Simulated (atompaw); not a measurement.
**Pseudopotential generation for bismuth: PAW (atompaw), LDA (PW92), scalar-relativistic.**

```json
{
 "Element": "bismuth (Bi)",
 "Generator": "atompaw 4.2.0.5",
 "Type": "PAW",
 "Functional": "LDA (PW92)",
 "Relativity": "scalar-relativistic",
 "Frozen core": "[Xe] 4f14 5d10",
 "Valence charge": "5",
 "Reference configuration": "6s2 6p3",
 "Partial waves": "6s (bound): rc 2.00 bohr; 6s channel at -0.45 Ry: rc 2.25 bohr; 6p (bound): rc 2.25 bohr; 6p channel at 2.6 Ry: rc 2.25 bohr",
 "Local potential": "bessel scheme, radius 1.50 bohr",
 "Core correction": "smooth core density matched at 1.25 bohr",
 "Augmentation charge": "sinc compensation charge, radius 2.10 bohr; PAW radius 2.25 bohr; waves and projectors: modrrkj vanderbiltortho"
}
```

All-electron outer shells of the reference configuration (LDA (PW92), scalar-relativistic, ld1.x):

```csv
shell,level (eV),outermost node (bohr),outermost maximum (bohr)
5p,-95.96,0.48,0.86
5d,-27.19,0.51,1.03
6s,-14.76,0.98,1.86
6p,-4.77,1.14,2.44
```

(1) Does the generator finish with these settings?

## Answers

(1) No. atompaw 4.2.0.5 stopped with "atompaw: The overlap operator has at least one negative eigenvalue!": the overlap operator built from these waves and projectors is not positive definite.

The atompaw run behind this lasted 21 s of wall time on one thread (processor not recorded).
